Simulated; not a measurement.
Task: Valence configurations of Fr (all share [Rn]). Method: Dirac Kohn-Sham, LDA (Slater exchange, Perdew-Wang correlation), spin-unpolarised, spherical densities, finite nucleus; open shells are shared between the two j in proportion to 2j + 1; Fermi nuclear charge, rms radius 5.6951 fm; computed with a radial shooting solver on a logarithmic mesh with Libxc functionals. Order these by energy: 5f0.5 7s0.5; 7p1; 7s1; 5f1; 6d1; 7s0.5 7p0.5.

Result: From the lowest, in eV above it: 7s1 0.000; 7s0.5 7p0.5 0.834; 5f0.5 7s0.5 1.432; 7p1 1.701; 6d1 1.984; 5f1 3.271. NIST lists [Rn] 7s1 as the ground configuration; this level of theory agrees among the configurations tried. The energies are those of spherical spin-averaged densities, not of single terms.

Run times: 6 timed runs behind this needed 0.26 to 0.33 s of wall time each (median 0.28 s), on one thread (processor not recorded).
